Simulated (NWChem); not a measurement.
# C$_{2}$H$_{4}$FNOSi; SMILES FC[Si@H]1N=CO1

```xyz
10

F     -0.3549    -2.5452     0.0021
C      0.3311    -1.4784     0.5422
Si    -0.0062     0.0713    -0.4770
N     -1.1806     1.2666     0.1094
C     -0.1316     1.9684     0.3405
O      1.0572     1.3761     0.0157
H      0.0259    -1.3325     1.5928
H      1.4151    -1.6975     0.5388
H      0.0240    -0.2255    -1.9303
H     -0.0761     2.9820     0.7696
```
Atoms are numbered in this order, from 1.

Program: NWChem. Pople sets run with spherical d functions. Geometry: optimised at PBE0/def2-SVP. Atomic charges in e: unrestrained fits to the electrostatic potential beside Mulliken populations; buried atoms are poorly determined by the fit.

Q: What does the run give for Hartree-Fock/6-31G*? Quantities: ESP F1; Mulliken F1; ESP C2; Mulliken C2; ESP Si3; Mulliken Si3; ESP N4; Mulliken N4; ESP C5; Mulliken C5; relative RMS misfit of the potential (%).

A: 
| Item | Result |
|---|---|
| ESP F1 | -0.29 |
| Mulliken F1 | -0.44 |
| ESP C2 | 0.01 |
| Mulliken C2 | -0.15 |
| ESP Si3 | 1.15 |
| Mulliken Si3 | 1.13 |
| ESP N4 | -0.83 |
| Mulliken N4 | -0.66 |
| ESP C5 | 0.60 |
| Mulliken C5 | 0.42 |
| relative RMS misfit of the potential (%) | 21 |
